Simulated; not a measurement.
The numbers below are computed, except where a source is named.
All-electron atom: Cl4+ in [Ne] 3s1.5 3p1 4p0.5 (fractional occupations, a model configuration). Level of theory: non-relativistic Kohn-Sham, LDA (Slater exchange, Perdew-Wang correlation), spin-polarised, spherical densities, point nucleus; open shells are filled with parallel spins first (a radial shooting solver on a logarithmic mesh with Libxc functionals).

Unscreened Slater integrals over Kohn-Sham orbitals (hartree). They are taken over the spin-up orbitals. Empty in this configuration: 3d.

integral,value
"F0(4p,4p)",0.28294
"F2(4p,4p)",0.14898
"F0(4p,3p)",0.35550
"F2(4p,3p)",0.10559
"G0(4p,3p)",0.028501
"G2(4p,3p)",0.035413
"F0(4p,3s)",0.35876
"G1(4p,3s)",0.035709
"F0(4p,2p)",0.40850
"F2(4p,2p)",0.044265
"G0(4p,2p)",0.017414
"G2(4p,2p)",0.018661
"F0(4p,3d)",0.34941
"F2(4p,3d)",0.11243
"G1(4p,3d)",0.040555
"G3(4p,3d)",0.039841
"F0(3p,3p)",0.63602
"F2(3p,3p)",0.32518
"F0(3p,3s)",0.65336
"G1(3p,3s)",0.43825
"F0(3p,2p)",0.85672
"F2(3p,2p)",0.17145
"G0(3p,2p)",0.071647
"G2(3p,2p)",0.072842
"F0(3p,3d)",0.60600
"F2(3p,3d)",0.30376
"G1(3p,3d)",0.37585
"G3(3p,3d)",0.23387
"F0(3s,3s)",0.67268
"F0(3s,2p)",0.88812
"G1(3s,2p)",0.076696
"F0(3s,3d)",0.62216
"G2(3s,3d)",0.29384
"F0(2p,2p)",2.2600
"F2(2p,2p)",1.0494
"F0(2p,3d)",0.77053
"F2(2p,3d)",0.14028
"G1(2p,3d)",0.096230
"G3(2p,3d)",0.054322
"F0(3d,3d)",0.58275
"F2(3d,3d)",0.29234
"F4(3d,3d)",0.18712

Derived for the open shells (J is the average intra-shell exchange parameter used in DFT+U). 3p: J = F2/5 = 0.06504 hartree. 4p: J = F2/5 = 0.02980 hartree.

The calculation behind this took 0.11 s (wall time) on one thread (processor not recorded).
